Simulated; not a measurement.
Reactions of CH₈O₂Si₂, SMILES `CO[SiH2][SiH2]O`.

Isolated molecules relaxed with PBE0-D4/def2-TZVP; ΔE leaves out vibrations. CCSD(T)/CBS adds triple-zeta CCSD(T) − MP2 to the extrapolated MP2 energy (def2 sets, frozen cores). This one scheme is used for every species. DFT in def2-TZVPP. B3LYP here is the variant with VWN-RPA as its local correlation; programs differ in this. No spin–orbit coupling; open shells (•) take unrestricted orbitals. Scalar relativity is left out up to krypton. Each species was taken in one conformer, which may not be the lowest.

```tsv
reaction	MP2/CBS(def2) (kJ/mol)	B3LYP-D4 (kJ/mol)
`CO[SiH2][SiH2]O` → `C[O]`• + `O[SiH2][SiH2]`•	508	436
`CO[SiH2][SiH2]O` + `O=CO` → `O=CO[SiH2][SiH2]O` + CH₃OH	-11	-11
`CO[SiH2][SiH2]O` + H₂ → `CO[SiH3]` + `O[SiH3]`	-34	-30
`CO[SiH2][SiH2]O` + `[CH3][Al]([CH3])[OH]` → `[CH3][Al]([OH])[SiH2]O` + `CO[SiH2]C`	-5	-5
`CO[SiH2][SiH2]O` → `O[SiH2]OC[SiH3]`	-22	-15
`CO[SiH2][SiH2]O` → `OC[SiH2][SiH2]O`	102	102
`CO[SiH2][SiH2]O` + `C[S][Zn][SH]` → `C[S][Zn][S]C` + `O[SiH2][SiH2]O`	-38	-26
`CO[SiH2][SiH2]O` + H₂S → `O[SiH2]S` + `CO[SiH3]`	-95	-81
`CO[SiH2][SiH2]O` + `CCO` → `CCO[SiH2]OC` + `O[SiH3]`	-139	-128
`CO[SiH2][SiH2]O` + `CBCCF` → `O[SiH2][SiH2]CF` + `CBCOC`	163	147
```

Task: Give the CCSD(T)/CBS values in the same order. (Best estimate.)

Result: the program gave: 470, -12, -33, -7, -18, 99, -31, -85, -130, 155 kJ/mol.

Largest T1 diagnostic: 0.019, for `C[O]`•.

Wall times of runs on species here: PBE0-D4/def2-TZVP vibrational analysis (17 runs), 0.15 s to 4.7 min each. They ran on 2 to 4 threads of various AMD EPYC and Arm Neoverse processors (where recorded), plus one NVIDIA H100 GPU for 2 of the runs. Some shared hosts and GPUs; development build.
